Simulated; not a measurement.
System: AlCl, net charge 0, triplet state. SMILES: [Al][Cl]
Geometry from a B3LYP-D3(BJ)/def2-TZVP optimisation:
```xyz
2

Al     0.0000     0.0000    -1.2044
Cl     0.0000     0.0000     0.9210
```
Charge 0, spin multiplicity 3.

Wanted: vertical ionisation energy (to the doublet state of charge +1; each state is the SCF solution reached for its spin), in eV. Correlated levels leave the core frozen; radicals and triplets are spin-unrestricted; no spin-orbit term is included. No relativistic terms. CBS(X,Y): correlation extrapolated as X^-3; Hartree-Fock from the larger set.

CCSD(T)/CBS(aug-cc-pV(T+d)Z,aug-cc-pV(Q+d)Z) gives 6.38 eV.

Q: Another calculation gave 6.31 eV. Which level was it?
A. SVWN5/def2-TZVPD
B. r2SCAN/def2-TZVPD
C. wB97M-V/def2-TZVPD
D. B2PLYP/def2-TZVPD

A: A, SVWN5/def2-TZVPD. The others give 6.44 (r2SCAN), 6.02 (wB97M-V), 6.20 (B2PLYP) eV.
